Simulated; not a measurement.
Species: Sg9+. Configuration: [Rn] 5f11. All-electron calculation, non-relativistic Kohn-Sham, PBE, spin-polarised, spherical densities, point nucleus; open shells are filled with parallel spins first (spin-orbit coupling, left out, can overturn this in heavy ions); relativity is left out, which matters for an element this heavy. Program: a radial shooting solver on a logarithmic mesh with Libxc functionals.

Normalised radial functions P(r) = r R(r), r in bohr:

r,5d down,6p up,6d down
0.001319,0.0000,0.0024,0.0000
0.002048,0.0002,0.0057,0.0001
0.003179,0.0006,0.0128,0.0003
0.004897,0.0022,0.0277,0.0010
0.007604,0.0076,0.0576,0.0033
0.01181,0.0245,0.1096,0.0106
0.01833,0.0729,0.1797,0.0315
0.02846,0.1910,0.2235,0.0824
0.04384,0.4033,0.1385,0.1736
0.06808,0.6076,-0.1354,0.2599
0.1057,0.3953,-0.3027,0.1633
0.1641,-0.4533,0.0994,-0.2037
0.2548,-0.7902,0.4034,-0.3144
0.3925,0.4733,-0.3237,0.2675
0.6095,1.4683,-0.4266,0.4485
0.9464,0.7985,0.7782,-0.4708
1.469,0.1319,0.9549,-0.9768
2.282,0.0048,0.2578,-0.4507
3.514,0.0000,0.0140,-0.0511

5d down: eigenvalue -340.60 eV, 2 radial nodes at r = 0.133, 0.346 bohr, <r> = 0.657 bohr, 90 % of the charge inside 0.945 bohr. 6p up: eigenvalue -156.06 eV, 4 radial nodes at r = 0.0562, 0.153, 0.337, 0.721 bohr, <r> = 1.30 bohr, 90 % of the charge inside 1.82 bohr. 6d down (empty): eigenvalue -115.33 eV, 3 radial nodes at r = 0.131, 0.333, 0.779 bohr, <r> = 1.51 bohr, 90 % of the charge inside 2.14 bohr.

The run behind this took 0.25 s on one thread (processor not recorded).
